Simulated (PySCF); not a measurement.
## Spin-orbit coupling and the fourth ionisation energy along the 6p block

Two-component X2C-1e calculated with PySCF 2.14: MP2 on generalised Hartree-Fock spinors (GMP2), with spin-orbit coupling off and on (screened by Boettger's factors); no Breit or QED terms. Values in eV; the references (NIST) lie between the lowest levels. Elements whose determinants are no pure J levels are left out.

```tsv
element	configurations	spin-free	with spin-orbit	shift	reference
Tl (x2c-TZVPPall-2c, [Kr] 4d10 4f14 frozen)	[Xe] 4f14 5d10 → [Xe] 4f14 5d9	51.486	50.502	-0.984	51.14 ± 0.04
Pb (x2c-TZVPPall-2c, [Kr] 4d10 4f14 frozen)	[Xe] 4f14 5d10 6s1 → [Xe] 4f14 5d10	42.272	42.297	0.026	42.333
Bi (x2c-TZVPPall-2c, [Kr] 4d10 4f14 frozen)	[Xe] 4f14 5d10 6s2 → [Xe] 4f14 5d10 6s1	44.758	44.790	0.033	45.37 ± 0.06
Po (x2c-TZVPPall-2c, [Kr] 4d10 4f14 frozen)	[Xe] 4f14 5d10 6s2 6p1 → [Xe] 4f14 5d10 6s2	34.670	37.184	2.514	36 ± 1.7 (t)
At (x2c-TZVPPall-2c, [Kr] 4d10 4f14 frozen)	[Xe] 4f14 5d10 6s2 6p2 → [Xe] 4f14 5d10 6s2 6p1	37.773	39.416	1.643	39.65 (s)
Rn (x2c-TZVPPall-2c, [Kr] 4d10 4f14 frozen)	[Xe] 4f14 5d10 6s2 6p3 → [Xe] 4f14 5d10 6s2 6p2	40.828	38.016	-2.812	36.9 ± 1.7 (t)
```

The largest shift is at Rn, -2.812 eV, where spin-orbit coupling lowers the species with fewer electrons by more than the one with more (starting occupations 6p1/2^2 6p3/2^1 and 6p1/2^2).

What remains against the references is mostly the basis and correlation beyond MP2. References marked (s) are semi-empirical, (t) theoretical.
